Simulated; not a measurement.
Final energies of [Al(Me)(OiPr)]+ ([CH3][Al+][O]C(C)C) in kcal/mol relative to the state "singlet", each level at its own relaxed geometry (unnamed code in def2-TZVP; open shells unrestricted; singlets unrestricted at PBE, unrestricted at r2SCAN, unrestricted at B3LYP (VWN5), unrestricted at PBE0). A few starts can't show that the lowest structure is among them.

The multiplicity alone is fixed; the levels may sit in different spatial states of the open shells.

The structure taken as zero, at PBE0/def2-TZVP:

```xyz
16

Al    -0.1923     0.7470     1.6150
C     -0.0552     1.3580     3.4153
H     -0.3679     0.5618     4.0949
H     -0.6995     2.2293     3.5542
H      0.9803     1.6331     3.6288
O     -0.3254     0.2456     0.1045
C     -0.3725    -0.2516    -1.2505
C     -0.4506    -1.7577    -1.2130
C      0.8217     0.2787    -2.0045
H     -1.2939     0.1607    -1.6707
H      0.4571    -2.1853    -0.7802
H     -0.5509    -2.1421    -2.2297
H     -1.3164    -2.0968    -0.6417
H      0.8502     1.3695    -1.9876
H      1.7526    -0.1130    -1.5873
H      0.7625    -0.0369    -3.0477
```
Charge +1, spin multiplicity 1.

Some of these ends are very flat (a mode under 20 cm⁻¹), so their symmetry is not resolved and earns no star.

```csv
state,ends at PBE0 as,PBE,r2SCAN,B3LYP (VWN5),PBE0
singlet,"bonds of the start, linear (C1)",0.0,0.0,0.0,0.0
triplet,"bonds of the start, bent, 103° (C1)",60.8,61.8,67.7,[?]
```

Question: Estimate the withheld PBE0 energies.

Answer: 
- triplet, PBE0: 67.0
